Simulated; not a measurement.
CH4OSSi can be A, `O[SiH2]C=S`, or B, `C1O[SiH2]S1`.

Calculated with an electronic-structure code (gas phase, PBE0-D4/def2-TZVP geometries, no zero-point term in ΔE). CCSD(T)/CBS is the MP2 limit (def2-TZVPP, def2-QZVPP) plus CCSD(T) − MP2 in def2-TZVPP, frozen cores. DFT in def2-TZVPP. One conformer a species, not always the lowest.

A:

```xyz
8

O     0.773   -1.373    0.700
Si   -0.487   -0.345    0.544
C    -0.017    0.939   -0.755
S     1.425    0.869   -1.476
H     1.508   -1.142    0.116
H    -0.779    0.362    1.818
H    -1.714   -1.048    0.088
H    -0.708    1.739   -1.034
```

B:

```xyz
8

C    -0.674    0.554   -0.800
O    -0.591   -0.779   -0.323
Si    0.642   -0.578    0.777
S     0.636    1.456    0.163
H    -1.655    0.983   -0.590
H    -0.454    0.601   -1.867
H     0.241   -0.862    2.178
H     1.854   -1.375    0.462
```

(1) Which is lower in electronic energy at CCSD(T)/CBS, and by how much? (Estimate.)

(2) Give E(B) − E(A) in kJ/mol with PBE-D4, r2SCAN-D4, LDA (SPW92), CCSD/def2-TZVPP, CCSD(T)/def2-TZVPP, BLYP-D4, HF/def2-TZVPP. (Estimate.)

(3) Does the order hold for the free energy at 298.15 K (harmonic terms from PBE0-D4)? (An estimate is asked.)

Largest T1 diagnostic: 0.015.

Answers

(1) Computed: B, by 34.8 kJ/mol.

(2) Computed: PBE-D4 -43.8, r2SCAN-D4 -44.7, LDA (SPW92) -55.7, CCSD/def2-TZVPP -37.1, CCSD(T)/def2-TZVPP -33.8, BLYP-D4 -20.8, HF/def2-TZVPP -41.0. None reverses the order clearly.

(3) The program gave: Yes: G(B) − G(A) = -22.6 kJ/mol, for one conformer each.

From r2SCAN to r2SCAN0 (25 % exact exchange), in def2-TZVPP and without D4, E(B) − E(A) moves by −8.2 kJ/mol. Leaving LDA and LC-ωPBE aside and taking each functional with its dispersion term where it has one, the values, not all of them listed here, spread over 34.9 kJ/mol, from PBE-QIDH to BLYP-D4. LDA lies −12.5 kJ/mol from PBE without D4.

Wall times of runs on species here (8 atoms): BLYP-D4/def2-TZVPP single point (2 runs), 2.6 to 3.2 s each; PBE-D4/def2-TZVPP single point (2 runs), 3.2 to 3.7 s each; PBE0-D4/def2-TZVPP single point (2 runs), 3.3 to 3.6 s each; MP2/def2-QZVPP single point (2 runs), 21 to 30 s each; PBE0-D4/def2-TZVP relaxation (2 runs), 29 to 33 s each; PBE0-D4/def2-TZVP vibrational analysis (2 runs), 2.2 min each. They ran on 2 threads of Arm Neoverse V1. The hosts were shared, and the program was a development build.
